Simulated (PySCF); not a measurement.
Hf(C5H4NH2)Cl3, C₅H₆Cl₃HfN (singlet state).
Bonds: Hf1–C2, Hf1–C4, Hf1–C5, Hf1–C6, Hf1–C7, Hf1–Cl14, Hf1–Cl15, Hf1–Cl16, C2–N3, C2–C4, C2–C7, C4–C5, C5–C6, C6–C7. Hydrogens: H8, H9 on N3; H10 on C4; H11 on C5; H12 on C6; H13 on C7.

The calculation used PBE0-D3(BJ)/def2-SVP geometry optimisation, gas phase, def2 core potentials past Kr in PySCF 2.14.0.

(1) What internal coordinates does the optimisation give?

Results:

(1) 
| bond | length (pm) |
| --- | --- |
| Hf1–C2 | 251.7 |
| Hf1–C4, Hf1–C7 | 247.1 |
| Hf1–C5, Hf1–C6 | 247.4 |
| Hf1–Cl14, Hf1–Cl15, Hf1–Cl16 | 236.4 |
| C2–N3 | 136.8 |
| C2–C4, C2–C7 | 142.3 |
| N3–H8, N3–H9 | 100.9 |
| C4–C5, C6–C7 | 142.4 |
| C4–H10, C7–H13 | 108.9 |
| C5–C6 | 140.7 |
| C5–H11, C6–H12 | 108.9 |

Bonds in one row agree within 1 pm and their mean is given. A selection of angles:
| angle | degrees |
| --- | --- |
| C2–Hf1–C4 | 33.1 |
| C2–Hf1–C5 | 55.0 |
| C2–Hf1–Cl14 | 143.2 |
| C2–Hf1–Cl15 | 98.1 |
| C2–Hf1–Cl16 | 95.8 |
| C4–Hf1–C5 | 33.5 |
| C4–Hf1–C6 | 55.2 |
| C4–Hf1–C7 | 55.3 |
| C4–Hf1–Cl14 | 118.6 |
| C4–Hf1–Cl15 | 131.2 |
| C4–Hf1–Cl16 | 84.5 |
| C5–Hf1–C6 | 33.0 |
| C5–Hf1–Cl14 | 89.4 |
| C5–Hf1–Cl15 | 138.6 |
| C5–Hf1–Cl16 | 108.3 |
| C6–Hf1–Cl14 | 90.7 |
| C7–Hf1–Cl14 | 121.1 |
| C7–Hf1–Cl15 | 84.8 |
| C7–Hf1–Cl16 | 128.6 |
| Cl14–Hf1–Cl15 | 105.2 |
| Hf1–C2–N3 | 114.4 |
| Hf1–C2–C4 | 71.7 |
| N3–C2–C4 | 126.0 |
| C4–C2–C7 | 107.3 |
| C2–N3–H8 | 118.8 |
| H8–N3–H9 | 116.4 |
| Hf1–C4–C2 | 75.2 |
| Hf1–C4–C5 | 73.4 |
| Hf1–C4–H10 | 118.6 |
| C2–C4–C5 | 108.2 |
| C2–C4–H10 | 125.7 |
| C5–C4–H10 | 126.1 |
| Hf1–C5–C4 | 73.2 |
| Hf1–C5–C6 | 73.4 |
| Hf1–C5–H11 | 117.7 |
| C4–C5–C6 | 108.1 |
| C4–C5–H11 | 125.7 |
| C6–C5–H11 | 126.1 |
| Hf1–C7–H13 | 118.5 |
| H9–N3–C2 | 118.8 |

Torsions: C4–Hf1–C2–N3 -122° (anticlinal); C2–Hf1–C5–C4 37° (synclinal); C2–Hf1–C6–C5 78° (synclinal). The mirror-image conformer, all signs reversed, is as good.

Hf1 (hafnium bonded to 5 C and 3 Cl) has angles from 33.0° to 143.2°. N3 (nitrogen bonded to C and 2 H) has angles 118.8°, 118.8° and 116.4°, sum 353.9°, 0.16 Å off the plane of its three neighbours. The 5 C–Hf bonds span 2.469 Å (Hf1–C7) to 2.517 Å (Hf1–C2), a spread of 0.048 Å.

Point group: near Cs, missed by 0.15 Å at most; the miss may be what the optimiser left on a soft mode. No PBE0-D3(BJ)/def2-SVP frequencies stand behind this structure, so it isn't proved a minimum. Torsions: Hf1–C2–N3–H -105° and 103°, Hf1–C2–C4–Hf1 0°, Hf1–C2–C7–Hf1 0°, Hf1–C4–C5–Hf1 0°, Hf1–C5–C6–Hf1 0°.

Cost: the PBE0-D3(BJ)/def2-SVP geometry optimisation behind this (16 atoms in its input) needed 12 min of wall time on one thread of Arm Neoverse N1, with a peak memory of 0.99 GiB. The host was shared with other jobs, which can slow a run.
